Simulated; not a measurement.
A set of 12 reactions (hydrolysis), with CCSD(T)/CBS values in kJ/mol:

```
                                                                        reaction      ΔE
                                   `NC[SiH](O)Br` + H₂O → `O[SiH](O)Br` + CH₃NH₂  -112.6
        `CC[O][Zr]([F])([O]CC)[O]CC` + H₂O → `CC[O][Zr]([OH])([O]CC)[O]CC` + H–F    56.0
                                           `CCCCCCCBr` + H₂O → `CCCCCO` + `CCBr`    52.8
          `[NH]=[Mo](=[NH])([NH2])[F]` + H₂O → `[NH]=[Mo](=[NH])([OH])[F]` + NH₃   -16.6
                               `BS[SiH2][SiH2]C` + H₂O → `C[SiH2][SiH2]O` + `BS`   -19.4
                                `C=C[Si](N)(O)Cl` + H₂O → `C=C[Si](N)(O)O` + HCl    -1.1
                                   `C=C([SiH3])BN` + H₂O → `C=C(O)[SiH3]` + `BN`    93.4
                              `B[O][AlH][CH2]S` + H₂O → `[OH][AlH][CH2]S` + `BO`    -0.7
                                     `N[Si](N)(O)F` + H₂O → `N[Si](O)(O)F` + NH₃   -42.3
                                     `C[Si](O)(F)F` + H₂O → `O[Si](O)(F)F` + CH₄  -101.7
`[OH][Zr]([OH])([Cl])[c]1ccccc1` + H₂O → `[OH][Zr]([OH])([OH])[Cl]` + `c1ccccc1`  -159.6
                     `C=[CH][Al]([Cl])[Cl]` + H₂O → `[OH][Al]([Cl])[Cl]` + `C=C`  -116.7
```

Calculated with an electronic-structure code (gas phase, PBE0-D4/def2-TZVP geometries, no zero-point term in ΔE). CCSD(T)/CBS is the MP2 limit (def2-TZVPP, def2-QZVPP) plus CCSD(T) − MP2 in def2-TZVPP, frozen cores. This one scheme is used for every species. Functionals use def2-TZVPP. B3LYP here is the variant with VWN-RPA as its local correlation; programs differ in this. Elements past krypton have def2 core potentials. For Br, Mo, Zr outer-core shells are correlated without core-valence functions, which leaves a few kJ/mol of doubt a bond. Scalar relativity is left out up to krypton. One conformer a species, not always the lowest.

Q: Give the mean, mean absolute and largest difference (level minus CCSD(T)/CBS, kJ/mol) for: PBE-D4, r2SCAN-D4, ωB97X-V, B2PLYP, r2SCAN, B3LYP, MP2/def2-TZVPP, SCS-MP2/def2-TZVPP, CCSD/def2-TZVPP, CCSD(T)/def2-TZVPP, HF/def2-QZVPP, MP2/def2-QZVPP, HF/CBS(def2), CCSD/CBS(def2). (Estimate.)

A: The calculation gave: 
```json
{"level": "PBE-D4", "mean": "0.5", "mean absolute": "7.4", "largest": "-16.0"}
{"level": "r2SCAN-D4", "mean": "-5.3", "mean absolute": "6.9", "largest": "-14.0"}
{"level": "ωB97X-V", "mean": "-5.4", "mean absolute": "6.7", "largest": "-15.5"}
{"level": "B2PLYP", "mean": "-7.9", "mean absolute": "8.8", "largest": "-16.4"}
{"level": "r2SCAN", "mean": "-6.6", "mean absolute": "8.3", "largest": "-16.1"}
{"level": "B3LYP", "mean": "-10.8", "mean absolute": "12.2", "largest": "-27.0"}
{"level": "MP2/def2-TZVPP", "mean": "-0.3", "mean absolute": "2.3", "largest": "5.1"}
{"level": "SCS-MP2/def2-TZVPP", "mean": "-4.2", "mean absolute": "4.4", "largest": "-8.5"}
{"level": "CCSD/def2-TZVPP", "mean": "-4.5", "mean absolute": "4.7", "largest": "-9.7"}
{"level": "CCSD(T)/def2-TZVPP", "mean": "-2.6", "mean absolute": "3.1", "largest": "-6.0"}
{"level": "HF/def2-QZVPP", "mean": "-15.6", "mean absolute": "17.3", "largest": "-30.8"}
{"level": "MP2/def2-QZVPP", "mean": "1.1", "mean absolute": "2.6", "largest": "6.7"}
{"level": "HF/CBS(def2)", "mean": "-15.6", "mean absolute": "17.4", "largest": "-30.9"}
{"level": "CCSD/CBS(def2)", "mean": "-1.9", "mean absolute": "2.1", "largest": "-6.2"}
```

The largest T1 diagnostic in the set is 0.022, for `[NH]=[Mo](=[NH])([OH])[F]` (customary mark 0.02).

CCSD(T)/CBS is a level of theory with its own doubt, and the functionals carry their triple-zeta basis error, so these figures describe this set and don't rank the functionals.

Wall-clock times of runs on species here (2 to 27 atoms): PBE-D4/def2-TZVPP single point (36 runs), 0.2 to 7 s each on 2 to 11 threads, plus one NVIDIA H100 GPU for 7 of the runs; r2SCAN-D4/def2-TZVPP single point (36 runs), 0.45 to 11 s each on 2 to 11 threads, plus one NVIDIA H100 GPU for 7 of the runs; wB97X-V/def2-TZVPP single point (36 runs), 0.4 to 19 s each on 2 to 11 threads, plus one NVIDIA H100 GPU for 7 of the runs; MP2/def2-QZVPP single point (27 runs), 4.1 to 39 s each on 2 to 11 threads, plus one NVIDIA H100 GPU for 8 of the runs; PBE0-D4/def2-TZVP relaxation (36 runs), 0.65 s to 2.1 min each on 2 to 11 threads, plus one NVIDIA H100 GPU for 8 of the runs; PBE0-D4/def2-TZVP vibrational analysis (25 runs), 0.8 s to 4.3 min each on 2 to 4 threads. They ran on various AMD EPYC, Arm Neoverse and Intel Xeon processors (where recorded). Some hosts and some GPUs were shared with other jobs. The program was a development build.
